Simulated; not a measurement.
Values are calculated unless marked as measured or tabulated.
Am+, 94 electrons, occupied as [Rn] 5f7 7s1 (the NIST ground configuration).

Level of theory: non-relativistic Kohn-Sham, r2SCAN, spin-polarised, spherical densities, point nucleus; open shells are filled with parallel spins first (spin-orbit coupling, left out, can overturn this in heavy ions); meta-GGA in the generalised Kohn-Sham scheme; relativity is left out, which matters for an element this heavy (a radial shooting solver on a logarithmic mesh with Libxc functionals).

Energy parts (eV):
total: -753775.44
kinetic: 753629.01
electron-nucleus: -1787942.09
Hartree: 293048.84
exchange-correlation: -12511.20

Orbitals (lengths in bohr, moments of r in powers of bohr; r(max) is where P^2 peaks; r(90%) holds 90 % of the orbital's charge):
| orbital | occ. | eigenvalue (eV) | r(max) | r(90%) |
|---|---|---|---|---|
| 1s up | 1 | -107488.6 | 0.01057 | 0.0283 |
| 1s down | 1 | -107488.6 | 0.01057 | 0.0283 |
| 2s up | 1 | -18798.32 | 0.05711 | 0.102 |
| 2s down | 1 | -18798.30 | 0.05711 | 0.102 |
| 2p up | 3 | -18200.65 | 0.04420 | 0.0904 |
| 2p down | 3 | -18200.63 | 0.04420 | 0.0904 |
| 3s up | 1 | -4799.242 | 0.1540 | 0.240 |
| 3s down | 1 | -4797.630 | 0.1540 | 0.240 |
| 3p up | 3 | -4505.543 | 0.1442 | 0.233 |
| 3p down | 3 | -4504.095 | 0.1442 | 0.233 |
| 3d up | 5 | -3957.509 | 0.1124 | 0.208 |
| 3d down | 5 | -3956.505 | 0.1124 | 0.208 |
| 4s up | 1 | -1238.548 | 0.3342 | 0.497 |
| 4s down | 1 | -1238.330 | 0.3343 | 0.497 |
| 4p up | 3 | -1100.697 | 0.3307 | 0.501 |
| 4p down | 3 | -1100.400 | 0.3307 | 0.501 |
| 4d up | 5 | -843.8195 | 0.3179 | 0.507 |
| 4d down | 5 | -843.3078 | 0.3180 | 0.506 |
| 4f up | 7 | -488.1308 | 0.2687 | 0.505 |
| 4f down | 7 | -487.0540 | 0.2689 | 0.505 |
| 5s up | 1 | -275.9225 | 0.6842 | 1.01 |
| 5s down | 1 | -270.9261 | 0.6818 | 1.01 |
| 5p up | 3 | -221.4653 | 0.7036 | 1.06 |
| 5p down | 3 | -216.1419 | 0.7008 | 1.06 |
| 5d up | 5 | -125.8188 | 0.7513 | 1.20 |
| 5d down | 5 | -119.9050 | 0.7476 | 1.20 |
| 6s up | 1 | -43.8143 | 1.470 | 2.30 |
| 6s down | 1 | -40.3619 | 1.497 | 2.39 |
| 6p up | 3 | -28.6292 | 1.610 | 2.63 |
| 6p down | 3 | -26.0279 | 1.650 | 2.72 |
| 5f up | 7 | -16.9355 | 0.9085 | 1.87 |
| 5f down | 0 | -11.1768 | 0.9061 | 2.01 |
| 7s up | 1 | -8.0554 | 3.873 | 6.14 |

The highest occupied level is 7s up at -8.055 eV. The configuration is held as typed, so some empty levels lie below it. The electron density at the nucleus is 6.195e+05 e/bohr^3. Summed over all electrons, <r^2> = 79.03 bohr^2, which gives a Langevin (diamagnetic) susceptibility term of -62.6 x 10^-6 cm^3/mol. Virial ratio -V/T = 2.00019.

Run time: the run behind this took 0.3 s on one thread (processor not recorded).
